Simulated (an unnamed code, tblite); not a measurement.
Cost and result up the ladder for benzotrithiophene, `c1cc2c(s1)c1ccsc1c1ccsc21` (21 atoms). The state is a singlet with charge 0. Geometry: PBE-D4/def2-SVP.

The unnamed code on 4 threads of Arm Neoverse V1 on a shared host; xTB runs through tblite on one thread. Times are rough, summed over both states, and most runs start from the orbitals of an earlier one. PBE0-D4/def2-SVP serves as the yardstick here, not as an exact answer. The other state is a triplet.

The xTB rows come from tblite.

xTB has no spin-polarisation term.

```csv
level,functions,wall time,vertical triplet (eV),difference from PBE0-D4/def2-SVP (eV)
GFN2-xTB,81,-,2.95,-0.41
GFN1-xTB,87,-,3.06,-0.30
PBE-D4/def2-SVP,252,48 s,3.21,-0.15
PBE0-D4/def2-SVP,252,58 s,3.36,0.00
```
